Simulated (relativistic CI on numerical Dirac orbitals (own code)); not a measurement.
Inner-shell lines of Tb⁴⁹⁺

These numbers are calculated, not measured: Dirac-Coulomb-Breit CI, separate exchange-only KLI orbitals for each configuration, QED by a radiative potential, valence Slater integrals scaled by 0.85 (own radial code, finite nucleus).

Configuration list (outside the closed core 1s2 2p6): 2s²3s²3p⁴, 2s3s²3p⁵, 2s3s²3p⁴4p, 2s3s3p⁶, 2s3s3p⁵4p, 2s²3s3p⁵. Levels of other configurations are missing.

The table holds the strongest lines. The upper levels have an inner-shell vacancy. Auger decay, open to those above the ionisation limit, is not computed, and radiative decays to configurations outside the model are missing too. Absolute energies can be off by a few tenths of a per cent, and at this charge the scaling can make term splittings too narrow, so close lines can change order. LS names give the leading component, which can be well under half, for lower levels too. Brackets number the levels in order of energy.

```
E (eV)                 Upper              Lower   A (s⁻¹)  gA (s⁻¹)
7396.7      2s3s3p⁶ ³S1 [14]  2s²3s3p⁵ ³P°1 [9]  1.68e+14  5.03e+14
7402.5    2s3s²3p⁵ ³P°2 [10]  2s²3s²3p⁴ ¹D2 [4]  1.36e+14  6.79e+14
7404.5    2s3s²3p⁵ ³P°1 [13]  2s²3s²3p⁴ ³P0 [7]  1.94e+14  5.81e+14
7406.9    2s3s²3p⁵ ¹P°1 [11]  2s²3s²3p⁴ ¹D2 [4]  2.55e+14  7.65e+14
7410.0    2s3s²3p⁵ ³P°2 [10]  2s²3s²3p⁴ ³P1 [3]  1.46e+14  7.29e+14
7586.0    2s3s²3p⁵ ¹P°1 [11]  2s²3s²3p⁴ ¹S0 [2]  1.45e+14  4.35e+14
7597.0    2s3s²3p⁵ ³P°2 [10]  2s²3s²3p⁴ ³P2 [1]  2.29e+14  1.14e+15
7598.0    2s3s²3p⁵ ³P°1 [13]  2s²3s²3p⁴ ¹D2 [4]  3.77e+14  1.13e+15
7601.4    2s3s²3p⁵ ¹P°1 [11]  2s²3s²3p⁴ ³P2 [1]  3.51e+14  1.05e+15
7602.9      2s3s3p⁶ ³S1 [14]  2s²3s3p⁵ ³P°2 [5]  3.65e+14  1.10e+15
7604.2    2s3s²3p⁵ ³P°0 [12]  2s²3s²3p⁴ ³P1 [3]  4.37e+14  4.37e+14
9537.0    2s3s3p⁵4p ³D3 [55]  2s²3s3p⁵ ³P°2 [5]  6.63e+13  4.64e+14
9547.9  2s3s²3p⁴4p ³D°3 [17]  2s²3s²3p⁴ ³P2 [1]  6.92e+13  4.84e+14
9552.8  2s3s²3p⁴4p ³D°3 [36]  2s²3s²3p⁴ ¹D2 [4]  7.10e+13  4.97e+14
9613.0    2s3s3p⁵4p ⁵P3 [66]  2s²3s3p⁵ ³P°2 [5]  5.47e+13  3.83e+14
9626.0  2s3s²3p⁴4p ³P°2 [25]  2s²3s²3p⁴ ³P2 [1]  9.82e+13  4.91e+14
9627.1  2s3s²3p⁴4p ³D°3 [27]  2s²3s²3p⁴ ³P2 [1]  8.55e+13  5.99e+14
9628.8  2s3s²3p⁴4p ³D°2 [42]  2s²3s²3p⁴ ³P1 [3]  7.97e+13  3.98e+14
9629.8  2s3s²3p⁴4p ¹F°3 [48]  2s²3s²3p⁴ ¹D2 [4]  1.09e+14  7.66e+14
9633.7  2s3s²3p⁴4p ¹D°2 [51]  2s²3s²3p⁴ ¹D2 [4]  7.67e+13  3.84e+14
```

Timing: the calculation behind this took 0.22 s (wall time) on one thread (processor not recorded).
